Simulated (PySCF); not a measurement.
# Shifts of the heteroatoms

Molfile (atoms numbered from 1):
```
C5H8O2
     RDKit          3D

 15 14  0  0  0  0  0  0  0  0999 V2000
    3.2332    0.2744    0.0762 C   0  0  0  0  0  0  0  0  0  0  0  0
    1.9753    0.6196   -0.1571 C   0  0  0  0  0  0  0  0  0  0  0  0
    0.8686   -0.3068    0.1666 C   0  0  0  0  0  0  0  0  0  0  0  0
    0.9912   -1.4104    0.6323 O   0  0  0  0  0  0  0  0  0  0  0  0
   -0.3131    0.2489   -0.1309 O   0  0  0  0  0  0  0  0  0  0  0  0
   -1.4639   -0.5563    0.1438 C   0  0  0  0  0  0  0  0  0  0  0  0
   -2.6838    0.2518   -0.2057 C   0  0  0  0  0  0  0  0  0  0  0  0
    4.0571    0.9382   -0.1554 H   0  0  0  0  0  0  0  0  0  0  0  0
    3.4584   -0.6938    0.5090 H   0  0  0  0  0  0  0  0  0  0  0  0
    1.7054    1.5770   -0.5871 H   0  0  0  0  0  0  0  0  0  0  0  0
   -1.3983   -1.4745   -0.4456 H   0  0  0  0  0  0  0  0  0  0  0  0
   -1.4490   -0.8445    1.1976 H   0  0  0  0  0  0  0  0  0  0  0  0
   -3.5835   -0.3352   -0.0107 H   0  0  0  0  0  0  0  0  0  0  0  0
   -2.7328    1.1636    0.3923 H   0  0  0  0  0  0  0  0  0  0  0  0
   -2.6789    0.5314   -1.2608 H   0  0  0  0  0  0  0  0  0  0  0  0
  1  2  2  0
  2  3  1  0
  3  4  2  0
  3  5  1  0
  5  6  1  0
  6  7  1  0
  1  8  1  0
  1  9  1  0
  2 10  1  0
  6 11  1  0
  6 12  1  0
  7 13  1  0
  7 14  1  0
  7 15  1  0
M  END
```

[PySCF 2.14: PBE0-D3(BJ)/def2-TZVP structure; NMR shieldings at B97-2/pcSseg-2/GIAO; one conformer; gas phase; no relativistic terms; rapidly exchanging positions averaged]

What are the ¹⁷O shifts?

Results:


| atoms | environment | σ (ppm) | δ (ppm) |
| --- | --- | --- | --- |
| O4 | ester carbonyl oxygen | -56.6 | 327.7 |
| O5 | ester alkoxy oxygen | 109.2 | 170.6 |

Shieldings were converted by a linear fit to measured shifts: ¹⁷O (scatter 12.2 ppm rms vs liquid water, solution or neat liquid). A few per cent of atoms miss by over 2 rms, more outside the fitted compound classes.

On a 600 MHz spectrometer ¹⁷O resonates near 81.3 MHz, so 1 ppm is 81.3 Hz.

The B97-2/pcSseg-2 NMR shielding run behind this (15 atoms in its input) took 57 s of wall time on one thread of Arm Neoverse V1, with a peak memory of 1.5 GiB. The host was shared with other jobs.
